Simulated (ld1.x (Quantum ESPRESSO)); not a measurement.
# An odd input for ld1.x (Quantum ESPRESSO) 7.5 (uranium (U))

Command:

```bash
ld1.x < U.in > U.out
```

Input:

```
&input
   title='U', zed=92., rel=0, dft='PBESOL', iswitch=3,
   config='[Rn] 5f2.5 6d1.5 7s2 7p0',
   nld=4, rlderiv=4.30, eminld=-5.0, emaxld=5.0, deld=0.02
 /
 &inputp
   pseudotype=3, tm=.true., lloc=-2, rcloc=2.95,
   nlcc=.true., new_core_ps=.true.,
   which_augfun='PSQ', rmatch_augfun=1.60,
   file_wfcaegen='ae.wfc', file_wfcncgen='nc.wfc', file_beta='beta', file_chi='chi', file_wfcusgen='us.wfc'
 /
8
6S  1  0   2.00   0.00  2.10  2.40  0.0
7S  2  0   2.00   0.00  2.10  2.40  0.0
6P  2  1   6.00   0.00  2.40  2.60  0.0
7P  3  1   0.00   0.00  2.40  2.60  0.0
6D  3  2   1.50   0.00  3.55  3.95  0.0
6D  3  2   0.00   0.10  3.55  3.95  0.0
5F  4  3   2.50   0.00  1.55  1.70  0.0
5F  4  3   0.00  -0.25  1.55  1.70  0.0
 &test
   configts(1)='5f2.5 6s2 6p6 6d1.5 7s2 7p0'
 /
```

This is an input that runs to its end, with one change: file_pseudopw left out.

Q: How does the run end?

A: The program runs through. The occupied levels of the test differ from the all-electron ones by at most 0.00000 Ry (unchanged input: 0.00000 Ry). No file is written.

```
     4 3     5F   1( 2.50)       -0.86390       -0.86390        0.00000
     1 0     6S   1( 2.00)       -2.73644       -2.73644        0.00000
     2 1     6P   1( 6.00)       -1.71482       -1.71482        0.00000
     3 2     6D   1( 1.50)       -0.31217       -0.31217        0.00000
     2 0     7S   1( 2.00)       -0.26195       -0.26195        0.00000
     3 1     7P   1( 0.00)       -0.10578       -0.10578        0.00000

     eps = 3.1E-15  iter =  1

     Etot =  -51326.156282 Ry,  -25663.078141 Ha, -698327.931552 eV
     Etotps =  -180.159295 Ry,     -90.079648 Ha,   -2451.192082 eV

     Ekin =      36.354242 Ry,      18.177121 Ha,     494.624661 eV
     Encl =    -179.372542 Ry,     -89.686271 Ha,   -2440.487761 eV
     Ehrt =      84.643778 Ry,      42.321889 Ha,    1151.637273 eV
     Ecxc =     -97.167275 Ry,     -48.583638 Ha,   -1322.028126 eV
     (Ecc =     -79.108888 Ry,     -39.554444 Ha,   -1076.331253 eV)
     Epseu=     -24.617498 Ry,     -12.308749 Ha,    -334.938129 eV

     ---------------------- End of pseudopotential test ----------------------
```

Run times: of two timed runs behind this, the shorter took 1.2 s of wall time and the longer 5.6 s, on one thread (processor not recorded).
